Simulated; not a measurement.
**Nudged elastic band run: H₅NOSeSi**

Input:

```yaml
crystal:
  periodic: [false, false, false]
  atoms:
    - { symbol: "N", position_ang: [-0.559694, 1.320845, 0.556542] }
    - { symbol: Si, position_ang: [0.228683, 0.179116, -0.46759] }
    - { symbol: O, position_ang: [1.697841, -0.124657, 0.285308] }
    - { symbol: Se, position_ang: [-0.770651, -1.881512, -0.911262] }
    - { symbol: H, position_ang: [-0.630737, 1.134283, 1.559988] }
    - { symbol: H, position_ang: [-1.390424, 1.806556, 0.210818] }
    - { symbol: H, position_ang: [0.29572, 0.780983, -1.840832] }
    - { symbol: H, position_ang: [2.038621, -1.00997, 0.062314] }
    - { symbol: H, position_ang: [-0.82076, -2.251844, 0.527514] }
basis:
  gaussian: { orbitals: def2-SVP }
hamiltonian:
  xc: pbe
neb:
  order_check: false
  images: 2
  f_tol: 0.05
  max_iterations: 60
  initial_path: idpp
  climbing: true
  final_atoms:
    - { symbol: "N", position_ang: [-0.67374802, 1.00263722, 0.68691635] }
    - { symbol: Si, position_ang: [0.26252462, 0.05977822, -0.40900584] }
    - { symbol: O, position_ang: [1.67979736, -0.23592394, 0.44312723] }
    - { symbol: Se, position_ang: [-1.00523141, -1.76800565, -1.00551931] }
    - { symbol: H, position_ang: [-0.24953864, 1.78132616, 1.19626744] }
    - { symbol: H, position_ang: [-1.67413786, 1.132242, 0.53246553] }
    - { symbol: H, position_ang: [0.63157672, 0.62587916, -1.76016078] }
    - { symbol: H, position_ang: [2.41377704, -0.5475159, -0.11521601] }
    - { symbol: H, position_ang: [-1.29642082, -2.09661727, 0.41392538] }
```

Run as:

```bash
$ dft run input.yaml --threads 2 --pin off --max-ram 3072MiB --backend cpu --events-out ev --progress --plain --runs-dir out
```

Output, in part (warnings, iteration lines, the closing report on the highest movable image, with atoms numbered from 0):

```
NEB end point (image 0): max|allowed force component| = 2.659e-3 eV/Å (the criterion of neb.relax_end_points is 1.000e-2)
NEB end point (image 3): max|allowed force component| = 1.178e-2 eV/Å (the criterion of neb.relax_end_points is 1.000e-2)
NEB iter   1: max|band force component| = 3.878e-1 eV/Å  barrier→ = 0.0551 eV  barrier← = 0.0375 eV  CI = image 2  Δτ_max = 0.1018 Å  (114 SCF iters)
NEB iter   2: max|band force component| = 1.790e-1 eV/Å  barrier→ = 0.0554 eV  barrier← = 0.0379 eV  CI = image 2  Δτ_max = 0.0215 Å  (55 SCF iters)
NEB iter   3: max|band force component| = 1.138e-1 eV/Å  barrier→ = 0.0514 eV  barrier← = 0.0339 eV  CI = image 2  Δτ_max = 0.0488 Å  (58 SCF iters)
NEB iter   4: max|band force component| = 2.130e-1 eV/Å  barrier→ = 0.0480 eV  barrier← = 0.0305 eV  CI = image 2  Δτ_max = 0.0241 Å  (57 SCF iters)
NEB iter   5: max|band force component| = 1.414e-1 eV/Å  barrier→ = 0.0455 eV  barrier← = 0.0280 eV  CI = image 2  Δτ_max = 0.0241 Å  (59 SCF iters)
NEB iter   6: max|band force component| = 8.442e-2 eV/Å  barrier→ = 0.0440 eV  barrier← = 0.0265 eV  CI = image 2  Δτ_max = 0.0481 Å  (58 SCF iters)
NEB iter   7: max|band force component| = 5.032e-2 eV/Å  barrier→ = 0.0417 eV  barrier← = 0.0241 eV  CI = image 2  Δτ_max = 0.0481 Å  (57 SCF iters)
NEB iter   8: max|band force component| = 5.095e-2 eV/Å  barrier→ = 0.0390 eV  barrier← = 0.0214 eV  CI = image 2  Δτ_max = 0.0241 Å  (57 SCF iters)
NEB iter   9: max|band force component| = 4.283e-2 eV/Å  barrier→ = 0.0369 eV  barrier← = 0.0194 eV  CI = image 2  Δτ_max = 0.0241 Å  (58 SCF iters)
NEB iter  10: max|band force component| = 4.039e-2 eV/Å  barrier→ = 0.0355 eV  barrier← = 0.0180 eV  CI = image 2  Δτ_max = 0.0467 Å  (27 SCF iters)
NEB iter  11: max|band force component| = 6.197e-2 eV/Å  barrier→ = 0.0347 eV  barrier← = 0.0171 eV  CI = image 2  Δτ_max = 0.0231 Å  (28 SCF iters)
NEB iter  12: max|band force component| = 2.753e-2 eV/Å  barrier→ = 0.0347 eV  barrier← = 0.0172 eV  CI = image 2  Δτ_max = 0.0000 Å  (118 SCF iters)
Total energy: -76817.16225648 eV, -2822.9786443830 hartree
Atom 0 at    -0.545501     1.267409     0.567505 Å, force     0.013539    -0.008594     0.004635 eV/Å
Atom 1 at     0.257507     0.141064    -0.466699 Å, force     0.010834    -0.004728    -0.018466 eV/Å
Atom 2 at     1.633999    -0.246888     0.415436 Å, force    -0.008323    -0.001918    -0.000323 eV/Å
Atom 3 at    -1.023391    -1.692923    -1.074945 Å, force    -0.001643     0.010134     0.018428 eV/Å
Atom 4 at    -0.197831     1.333102     1.527679 Å, force    -0.006429     0.006690     0.003289 eV/Å
Atom 5 at    -1.560146     1.373022     0.525939 Å, force    -0.007207    -0.000571    -0.006238 eV/Å
Atom 6 at     0.599113     0.693127    -1.823396 Å, force     0.004074     0.009878     0.002035 eV/Å
Atom 7 at     2.236260    -0.868658    -0.028368 Å, force    -0.001097     0.001909    -0.002645 eV/Å
Atom 8 at    -1.311411    -2.045456     0.339650 Å, force    -0.003748    -0.012799    -0.000715 eV/Å
Dipole moment:     0.014804     0.002675     0.230406 e Å
```

The forces met the threshold. The band force fell under the threshold earlier too, but the program's further tests of the path sent the band on. Another band between the same ends (7 images) ends at a top of the same energy, where a vibrational analysis finds 1 clearly imaginary mode. So few images can step over the top or miss a turn of the path.

Final band (atoms are numbered from 1 in the order of the input):

| image | path coordinate (Å) | energy (kJ/mol) | dihedral H5–N1–Si2–Se4 (°) |
| --- | --- | --- | --- |
| 0 | 0.00 | 0.0 | 70 |
| 1 | 0.52 | 1.6 | 91 |
| 2 | 1.05 | 3.3 | 112 |
| 3 | 1.74 | 1.7 | 170 |

Time of the run: 29 s on 2 threads of Intel(R) Xeon(R) Platinum 8488C (Sapphire Rapids), on a shared host, peak memory 0.18 GiB.
